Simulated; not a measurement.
Results of a calculation; reference values are marked as such.
Exchange energies: the exact (Fock) value of the Kohn-Sham orbitals and density-functional approximations, in hartree. Species: Ac2+ [Rn] 7s1; Si2+ [Ne] 3s2. Level of theory: non-relativistic Kohn-Sham, PBE, spin-polarised, spherical densities, point nucleus (a radial shooting solver on a logarithmic mesh with Libxc functionals). Every spin shell is full or empty, so the densities are truly spherical. Functionals are evaluated on that one density, not self-consistently.

functional      Ac2+      Si2+
exact       -408.069  -19.7436
LDA          -393.08   -18.099
B88          -408.15   -19.759
revPBE       -406.84   -19.745
RPBE         -406.97   -19.778
OPTX         -416.08   -19.750
AM05         -393.81   -18.320
SOGGA        -400.84   -19.029
APBE         -408.82   -19.889
MS2          -405.18   -19.788
Tao-Mo       -404.52   -19.748

Timing: of two timed runs behind this, the shorter took 0.16 s of wall time and the longer 0.41 s, on one thread (processor not recorded).
